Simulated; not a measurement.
Reactions of `C[SiH](O)O[SiH3]`.

Isolated molecules relaxed with PBE0-D4/def2-TZVP; ΔE leaves out vibrations. CBS: MP2 limit from def2 TZ/QZ plus the TZ coupled-cluster correction, frozen cores. This one scheme is used for every species. DFT in def2-TZVPP. No spin–orbit coupling; open shells (•) take unrestricted orbitals. Each species was taken in one conformer, which may not be the lowest.

```csv
reaction,B2PLYP (kcal/mol),MP2/CBS(def2) (kcal/mol),r2SCAN-D4 (kcal/mol)
`C[SiH](O)O[SiH3]` → `OC[SiH2][SiH2]O`,85.1,88.3,82.9
`C[SiH](O)O[SiH3]` + ethylene → `C=C[SiH](C)O[SiH3]` + H₂O,27.0,24.5,25.6
`C[SiH](O)O[SiH3]` → `CO[SiH3]` + `O[SiH]`,98.2,106.6,104.1
`C[SiH](O)O[SiH3]` + `CN(C)N` → `CN(C)N[SiH3]` + `C[SiH](O)O`,18.0,17.0,16.9
`C[SiH](O)O[SiH3]` + `N[SiH](O)Cl` → `N[SiH](Cl)O[SiH3]` + `C[SiH](O)O`,0.2,-0.1,0.0
`C[SiH](O)O[SiH3]` + H₂S → `C[SiH](S)O[SiH3]` + H₂O,11.7,8.3,9.7
`C[SiH](O)O[SiH3]` → CH₄ + `O[Si]O[SiH3]`,30.3,36.2,35.7
`C[SiH](O)O[SiH3]` + ethanol → `CCO[SiH3]` + `C[SiH](O)O`,3.2,3.1,3.1
`C[SiH](O)O[SiH3]` → `CO[SiH2]O[SiH3]`,24.5,27.2,26.1
`C[SiH](O)O[SiH3]` → `[CH3]`• + `O[SiH]O[SiH3]`•,95.0,102.5,91.9
```

**Question.** Give the CCSD(T)/CBS values in the same order. (An estimate is asked.)

**Answer.** The calculation gave: 84.5, 24.7, 101.0, 17.3, 0.0, 9.4, 33.4, 3.5, 25.7, 99.9 kcal/mol.

Largest T1 diagnostic: 0.016, for `O[SiH]`.

Wall-clock times of runs on species here: PBE0-D4/def2-TZVP vibrational analysis (19 runs), 0.8 s to 7.6 min each. They ran on 2 to 4 threads of various AMD EPYC and Arm Neoverse processors (where recorded), plus one NVIDIA H100 GPU for 2 of the runs. Some shared hosts and GPUs; development build.
